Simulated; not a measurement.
System: BGeH3Cl, charge 0, doublet. BGeH3Cl (SMILES Cl[B][GeH3], doublet).
B3LYP-D3(BJ)/def2-TZVP minimum from the program:
```xyz
6

B     -1.0022     0.2546    -0.1439
Cl    -1.0795     1.3184    -1.4889
Ge     0.6333    -0.6550     0.7222
H      0.6946    -0.2282     2.1992
H      0.4186    -2.1778     0.6730
H      1.9814    -0.3182     0.0482
```
Charge 0, spin multiplicity 2.

Wanted: atomisation energy (electronic, to ground-state atoms), in kcal/mol. Radicals and triplets start from unrestricted determinants; spin-orbit coupling is neglected. Cores are frozen in correlated methods (noble-gas shells, and filled d and f shells in the p block). No relativity. CBS(X,Y): correlation extrapolated as X^-3, Hartree-Fock from the larger set. A bracket is a step between two methods taken in the basis named. Double hybrids freeze cores in their MP2 part. Where a partner has so few electrons that a lower coupled-cluster level is exact, that level stands in.

CCSD(T)/CBS(def2-TZVPP,def2-QZVPP) + [CCSDT(Q) - CCSD(T)]/def2-SVP gives 371.7 kcal/mol.

Problem. How far off this value is PBE/def2-TZVPD, in which direction, and how far these levels: r2SCAN/def2-TZVPD, B3LYP/def2-TZVPD, PBE0/def2-TZVPD, wB97M-V/def2-TZVPD, B2PLYP/def2-TZVPD, CCSD(T)/CBS(def2-TZVPP,def2-QZVPP)?

Solution. PBE gives 378.1 kcal/mol, 6.4 kcal/mol above it. Differences of the others: r2SCAN/def2-TZVPD 12.2; B3LYP/def2-TZVPD -2.4; PBE0/def2-TZVPD 3.7; wB97M-V/def2-TZVPD 1.4; B2PLYP/def2-TZVPD -4.8; CCSD(T)/CBS(def2-TZVPP,def2-QZVPP) -0.6 kcal/mol.
